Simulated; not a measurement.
Consider the redistribution: `O[SiH2][SiH2]O` + `COB(O)S` → `O[SiH2][SiH](O)S` + `COBO`.

Computed with an electronic-structure code on PBE0-D4/def2-TZVP structures; ΔE is electronic, products minus reactants. CCSD(T)/CBS adds triple-zeta CCSD(T) − MP2 to the extrapolated MP2 energy (def2 sets, frozen cores). This one scheme is used for every species. DFT in def2-TZVPP. B3LYP here is the variant with VWN-RPA as its local correlation; programs differ in this. Each species was taken in one conformer, which may not be the lowest.

`O[SiH2][SiH2]O`:

Z-matrix (Å, degrees):
```
Si
Si 1 2.355
O 1 1.666 2 99.0
H 1 1.492 2 114.6 3 -117.8
H 1 1.492 2 114.8 3 118.1
O 2 1.652 1 104.4 3 4.7
H 2 1.489 1 112.0 3 -115.1
H 2 1.488 1 112.5 3 123.9
H 3 0.958 1 118.7 2 -179.1
H 6 0.962 2 113.9 1 -4.7
```

`COB(O)S`:

Cartesian coordinates in Å:
```
C -0.367 -0.880 1.288
O -0.782 -0.366 0.039
B 0.024 0.415 -0.725
O -0.433 0.880 -1.919
S 1.711 0.853 -0.178
H -0.133 -0.072 1.987
H 0.513 -1.520 1.177
H -1.187 -1.472 1.691
H -1.331 0.581 -2.090
H 1.986 1.582 -1.270
```

`O[SiH2][SiH](O)S`:

Z-matrix (Å, degrees):
```
Si
Si 1 2.344
O 1 1.655 2 107.1
H 1 1.492 2 110.6 3 -122.1
H 1 1.483 2 112.0 3 116.3
S 2 2.140 1 112.2 3 -72.8
O 2 1.656 1 101.7 3 47.7
H 2 1.489 1 117.0 3 169.8
H 3 0.960 1 115.7 2 -49.4
H 6 1.345 2 94.8 1 43.8
H 7 0.960 2 117.4 1 -170.0
```

`COBO`:

Z-matrix (Å, degrees):
```
C
O 1 1.410
H 1 1.094 2 111.5
H 1 1.092 2 109.2 3 -120.6
H 1 1.092 2 109.3 3 120.6
B 2 1.356 1 121.7 3 -1.0
O 6 1.356 2 119.6 1 -179.9
H 6 1.199 2 121.8 1 0.2
H 7 0.962 6 112.1 2 0.0
```

Is it downhill or uphill in electronic energy at CCSD(T)/CBS, and by how much? (An estimate is asked.)

Computed: Downhill: ΔE = -17.4 kJ/mol.

What do these levels give: PBE0-D4, B3LYP-D4, PBE, r2SCAN, MP2/def2-TZVPP, MP2/CBS(def2)? (An estimate is asked.)

Computed: PBE0-D4 -17.8, B3LYP-D4 -19.2, PBE -19.2, r2SCAN -15.9, MP2/def2-TZVPP -16.4, MP2/CBS(def2) -19.2 kJ/mol.

Largest T1 diagnostic among the species: 0.013.

Wall-clock times of runs on species here (9 to 11 atoms): PBE0-D4/def2-TZVPP single point (4 runs), 1.9 to 5 s each on 2 to 4 threads; B3LYP-D4/def2-TZVPP single point (4 runs), 2.6 to 9.6 s each on 2 to 4 threads; CCSD(T)/def2-TZVPP single point (4 runs), 12 s to 3.7 min each on 2 to 4 threads, plus one NVIDIA H100 GPU for one of the runs; PBE0-D4/def2-TZVP vibrational analysis (2 runs), 74 s to 3 min each on 2 threads. They ran on AMD EPYC 7R13 or Arm Neoverse V1 (where recorded). Some hosts and some GPUs were shared, so the times are rough. The program was a development build.
